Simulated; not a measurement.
An input meant for Zr3O6⁺ (charge 1, doublet).

```yaml
crystal:
  periodic: [false, false, false]
  atoms:
    - {symbol: Zr, position_ang: [1.173874, 0.127977, 0.522854]}
    - {symbol: Zr, position_ang: [-0.265214, -0.972069, -0.157757]}
    - {symbol: Zr, position_ang: [-0.441578, 1.061391, -0.224096]}
    - {symbol: O, position_ang: [1.066814, -0.970932, -0.191668]}
    - {symbol: O, position_ang: [-1.023345, 1.973206, 0.114500]}
    - {symbol: O, position_ang: [-0.823843, -0.107258, -0.848628]}
    - {symbol: O, position_ang: [0.921174, 0.977770, -0.227462]}
    - {symbol: O, position_ang: [0.032542, 0.026743, 0.696480]}
    - {symbol: O, position_ang: [-0.864960, -2.122222, 0.241852]}
basis:
  gaussian: {orbitals: def2-SVP}
total_charge: 1
magnetization: {spin_polarized: true, initial_magnetization: 1}
hamiltonian: {xc: {name: revPBE0}}
accuracy: high
scf: {omitted_lower_state_checks: [starts]}
```

```sh
$ dft run in.yaml --threads 4 --pin off --events-out ev --progress --plain --max-ram 6963MiB
```

It prints (some lines left out):

```
Functional definition: revPBE0
3892 factors; integrals over basis functions are off by at most 2.9e-9 eV
mean field evaluation 1: about -15838.2588 eV, gradient 1.4e2 eV
mean field evaluation 2: about -15406.7375 eV, gradient 3.5e2 eV
mean field evaluation 4: about -15891.2848 eV, gradient 5.9e1 eV
mean field evaluation 8: about -15902.8118 eV, gradient 1.3e0 eV
mean field evaluation 16: about -15903.7811 eV, gradient 1.2e-2 eV
mean field evaluation 32: about -15903.7811 eV, gradient 2.9e-6 eV
mean field -15903.78112429 eV, -584.4531763478 hartree, gradient 5.8e-8 eV, S^2 0.754392; 0 other end points of the search recorded, 0 dependent functions left out
reference -15903.78112905 eV, -584.4531765224 hartree; 42, 41 occupied and 135, 136 virtual orbitals, 3892 factors
Total energy: -15903.78112905 eV, -584.4531765224 hartree
Checks for a lower state left out: starts
```

Problem. What is wrong with this run?

Solution. The geometry is squeezed to about two thirds of its size. The run converged. The result belongs to that input, not to the species as meant.

The run behind this (9 atoms in its input) took 35 s of wall time on 4 threads of Arm Neoverse V1. The host was shared with other jobs. The program was a development build.
